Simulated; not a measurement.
Reaction (hydrogenolysis of a B–Cl bond): `CSB(O)Cl` + H₂ → `CSBO` + HCl

Computed with an electronic-structure code on PBE0-D4/def2-TZVP structures; ΔE is electronic, products minus reactants. CCSD(T)/CBS adds triple-zeta CCSD(T) − MP2 to the extrapolated MP2 energy (def2 sets, frozen cores). This one scheme is used for every species. DFT in def2-TZVPP. B3LYP here is the variant with VWN-RPA as its local correlation; programs differ in this. One conformer a species, not always the lowest.

| level | ΔE (kcal/mol) | difference from CCSD(T)/CBS |
| --- | --- | --- |
| r2SCAN-D4 | 18.6 | 1.9 |
| PBE0-D4 | 17.0 | 0.3 |
| B3LYP-D4 | 16.8 | 0.1 |
| ωB97M-V | 16.9 | 0.2 |
| PBE | 16.3 | -0.4 |
| PBE0 | 15.8 | -0.9 |
| B3LYP | 14.5 | -2.2 |
| HF/def2-TZVPP | 12.6 | -4.1 |
| MP2/def2-TZVPP | 18.4 | 1.7 |
| CCSD/def2-TZVPP | 14.9 | -1.8 |
| CCSD(T)/def2-TZVPP | 16.0 | -0.7 |
| HF/def2-QZVPP | 12.4 | -4.3 |
| MP2/def2-QZVPP | 18.7 | 2.0 |
| HF/CBS(def2) | 12.4 | -4.3 |
| MP2/CBS(def2) | 19.1 | 2.4 |
| CCSD/CBS(def2) | 15.5 | -1.2 |
| CCSD(T)/CBS | 16.7 | 0 |

Largest T1 diagnostic among the species: 0.013.

In def2-TZVPP, CCSD(T) changes the Hartree–Fock value by +3.5 kcal/mol (the triples alone add +1.2 kcal/mol) and MP2 changes it by +5.8 kcal/mol. The D4 term adds +2.3 kcal/mol with B3LYP and +1.2 kcal/mol with PBE0; it sums over pairs of atoms, weighted by their polarisabilities, and B3LYP, whose exchange is more repulsive, gets the larger term.

CCSD(T)/CBS has its own doubt, a few kJ/mol and more with outer-core shells, so smaller differences from it don't rank the levels.

Wall times of runs on species here (2 to 9 atoms): CCSD(T)/def2-QZVPP single point (2 runs), 0.15 to 0.95 s each on 2 threads; PBE0-D4/def2-TZVP vibrational analysis (3 runs), 0.15 s to 1.7 min each on 2 threads; wB97M-V/def2-TZVPP single point (4 runs), 0.15 to 10 s each on 2 to 4 threads; CCSD(T)/def2-TZVPP single point (4 runs), 0.1 s to 1.7 min each on 2 to 4 threads. They ran on Arm Neoverse V1 or Arm Neoverse V2 (where recorded). Some hosts were shared, so the times are rough. The program was a development build.
